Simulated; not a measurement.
Harmonic frequencies (cm⁻¹) at PBE0-D4/def2-TZVP from the program: 121, 208, 234, 382, 494, 576, 678, 759, 841, 927, 1043, 1048, 1131, 1222, 1354, 1439, 1523, 1645, 1840, 2690, 2940, 3609, 3629, 3730.

Each molecule was computed in one conformer, which needn't be the lowest.

(1) Which molecule is it?
A. `NB1NCO1`
B. `NBNC=O`
C. `N=COBN`
D. `C=NB(N)O`

Answers

(1) B.

Wall times of runs on species here: PBE0-D4/def2-TZVP vibrational analysis (4 runs), 1.9 to 4.6 min each. They ran on 2 threads of various AMD EPYC and Arm Neoverse processors. Shared hosts; development build.
